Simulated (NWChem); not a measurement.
# InPH6O2; SMILES of its parts P.[OH][InH][OH]

```xyz
10

In     0.0930    -0.5947    -0.2970
H      0.2701    -0.9373    -1.9651
O      1.5847     0.1662     0.8431
H      1.4726    -0.1033     1.7623
O     -1.2886    -1.3558     0.9532
H     -1.9328    -1.9114     0.5019
P     -0.3859     2.2018    -0.0438
H      0.8165     2.9018    -0.3115
H     -0.4691     2.4778     1.3433
H     -1.2974     3.2022    -0.4918
```
Atoms are numbered in this order, from 1.

All runs: NWChem. Coordinates come from a PBE0/def2-SVP optimisation. Not confirmed as a minimum by frequencies. def2 effective core potentials on In; no spin-orbit coupling. Level PBE0/def2-SVP: single points from the atomic guess with DIIS by default; each run changes one setting, and all converged runs end within 0.3 mHa of each other.

Question: Which setting needs the most SCF iterations, or fails (occupation smearing of 0.005 Ha; level shift of 0.5 Ha throughout; DIIS on 3 Fock matrices; DIIS on 20 Fock matrices; no DIIS, 40 % damping; defaults)?

Answer: no DIIS, 40 % damping, with 22 against 10 for the defaults.
```
setting                           SCF iterations
--------------------------------  --------------
defaults                                      10
no DIIS, 40 % damping                         22
occupation smearing of 0.005 Ha               10
DIIS on 20 Fock matrices                       8
DIIS on 3 Fock matrices                        8
level shift of 0.5 Ha throughout              16
```
